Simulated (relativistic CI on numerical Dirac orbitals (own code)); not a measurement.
**What each ingredient does to the levels of Ts XVI**

Base calculation: Dirac-Coulomb-Breit CI, KLI orbitals optimised for each configuration, model QED, unscaled Slater integrals.

Configuration list (outside the closed core [Xe] 4f14 5d10): 5f14 6s2 6p6 6d2, 5f14 6s2 6p6 6d 7s, 5f14 6s2 6p6 6d 6f, 5f14 6s2 6p6 7s2, 5f14 6s2 6p5 6d3, 5f14 6s2 6p6 5g2, 5f14 6s2 6p6 6f2, 5f14 6s2 6p6 6d 7p, 5f14 6s2 6p6 7s 7p, 5f14 6s2 6p6 6d 5g, 5f14 6s2 6p6 5g 7s, 5f14 6s2 6p6 6f 7s, 5f14 6s2 6p6 6d 6g, 5f14 6s2 6p5 6d2 6f, 5f14 6s2 6p6 7p2, 5f14 6s2 6p6 5g 7p, 5f14 6s2 6p6 6f 7p, 5f14 6s2 6p6 6d 7d, 5f14 6s2 6p6 5g 6f, 5f14 6s 6p6 6d3, 5f14 6s2 6p6 6d 8s, 5f14 6s2 6p6 6g2, 5f13 6s2 6p6 6d2 5g, 5f14 6s2 6p5 6d2 7s, 5f14 6s2 6p6 6g 7s, 5f13 6s2 6p6 6d3, 5f14 6s2 6p6 6d 8p, 5f14 6s2 6p5 6d2 6g, 5f14 6s2 6p6 6d 7f. Double excitations out of closed p, d and f shells are left out; levels of such configurations are missing from the list, as are those of other unlisted configurations, and high levels can miss mixing partners. These lack a partner that the ground configuration has and come out too high: 5f14 6s2 6p5 6d2 6f, 5f13 6s2 6p6 6d2 5g, 5f14 6s2 6p5 6d2 7s, 5f14 6s2 6p5 6d2 6g.

Variants: (1) Breit term removed; (2) only the first 3 configurations. Shifts of the energy above 5f14 6s2 6p6 6d2 3F_2, in cm⁻¹, for the lowest level and the first level of each name with at least 55 % of one term (blank where a level changes its place among those of its configuration and J or its character, or is not in the variant):

```tsv
Level	Base	Δ(1)	Δ(2)
5f14 6s2 6p6 6d2 3F_2	0	0	0
5f14 6s2 6p6 6d2 3P_0	27337	+56	+1260
5f14 6s2 6p6 6d2 3F_3	65169	+1106	-7
5f14 6s2 6p6 6d2 1G_4	81881	+1186	+1249
5f14 6s2 6p6 6d2 3P_1	82406	+1102	+554
5f14 6s2 6p6 6d2 3F_4	140826	+2222	+745
5f14 6s2 6p6 6d2 1S_0	181993	+2210	+164
5f14 6s2 6p6 6d 7s 3D_1	309317	-252	-7294
5f14 6s2 6p6 6d 7s 3D_2	314357	-212	-6251
5f14 6s2 6p6 6d 7s 3D_3	378820	+881	-6990
5f14 6s2 6p6 6d 7s 1D_2	390365	+912	-5574
5f14 6s2 6p6 6d 7p 3F°_2	462477	-1621	
5f14 6s2 6p5 6d3 5D°_0	524931	+644	
5f14 6s2 6p6 7s2 1S_0	624303	-541
```

At this charge energies of transitions that change n are usually good to better than 1 %, and those within a shell (Δn = 0) to a few per cent. Terms inside the open d or f shell come out 10 to 20 % too wide with unscaled integrals. Levels and lines within the n = 5 or 6 shells can be off by up to 10 % or somewhat more, and those that change n by about 2 %, since core polarisation is missing.

Ionisation energy from the two ground configurations alone: base 267.859 eV; Breit term removed 268.07 eV.

LS names give the leading component of a level, which can be under half, so a name can repeat, a term be missing and a line seem to break the LS rules.

Run times: 3 timed runs behind this needed 0.56 to 8.3 s of wall time each, on one thread of AMD EPYC 7R43 (Zen 3). The hosts were shared, so the times are rough.
